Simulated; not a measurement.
Harmonic frequencies (cm⁻¹) at PBE0-D4/def2-TZVP from the program: 101, 140, 206, 494, 525, 563, 692, 717, 799, 920, 942, 952, 968, 987, 1060, 1141, 1335, 1451, 2225, 2232, 2235, 2586, 3654, 3932.

Each molecule was computed in one conformer, which needn't be the lowest.

**Question.** Which molecule is it?
A. `NB[SiH2]O`
B. `BO[SiH2]N`
C. `C[BH][Al]([OH])[F]`
D. `OBN[SiH3]`

**Answer.** D.

Wall-clock times of runs on species here: PBE0-D4/def2-TZVP vibrational analysis (4 runs), 88 s to 1.9 min each. They ran on 2 to 4 threads of various AMD EPYC, Arm Neoverse and Intel Xeon processors (where recorded). Some shared hosts; development build.
